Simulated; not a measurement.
Total energies of La(NMe2)3 (C6H18LaN3) from the program at PBE-D4/def2-TZVP, gas phase (1 Eh = 27.2114 eV = 2625.5 kJ/mol). The reference geometry is relaxed at PBE-D4/def2-SVP.

```csv
state,geometry,energy (Eh)
charge 0 singlet,reference,-435.00236
charge 1 doublet,reference,-434.77153
charge -1 doublet,reference,-435.01727
```

In the def2 sets La takes a core potential; there is no spin–orbit coupling. Single mean-field runs in def2-TZVP are fitted with def2-universal-jkfit.

(1) Work out the vertical ionisation energy to the doublet.

(2) Work out the vertical electron affinity, to the doublet.

(3) Give the fundamental gap IE − EA, the Mulliken electronegativity (IE + EA)/2 and the hardness (IE − EA)/2.

(1) E(charge 1 doublet) − E(charge 0 singlet) = -434.77153 − (-435.00236) = 0.23083 Eh = 6.28 eV. For comparison, −ε of the highest occupied level is 4.17 eV at this level, 2.11 eV less.

(2) E(charge 0 singlet) − E(charge -1 doublet) = -435.00236 − (-435.01727) = 0.01491 Eh = 0.41 eV. The basis lacks diffuse functions, which makes affinities too small.

(3) From the values in Eh: IE − EA = 0.23083 − 0.01491 = 0.21592 Eh = 5.88 eV; (IE + EA)/2 = 3.34 eV; (IE − EA)/2 = 2.94 eV. The HOMO–LUMO gap of the same run is 2.26 eV, 3.62 eV smaller than the fundamental gap.

At PBE-D4/def2-TZVP the highest occupied level of the charge -1 doublet lies above zero (up to 1.35 eV). By energy differences its removal costs 0.41 eV (vertical, to the charge 0 singlet, at PBE-D4/def2-TZVP); self-interaction error and the lack of diffuse functions both raise the level.

Time and hardware: 3 timed runs behind this (PBE-D4/def2-TZVP single point; inputs of 28 atoms) took 3.7 to 5.5 s of wall time each, on one NVIDIA H100 GPU, with 2 threads of AMD EPYC 7R13. Launch command: `dft run in.yaml --threads 2 --pin off --events-out ev --progress --plain --max-ram 22528MiB --backend cuda --devices 0, --max-vram 18GiB`. The hosts and some GPUs were shared, and the program was a development build.
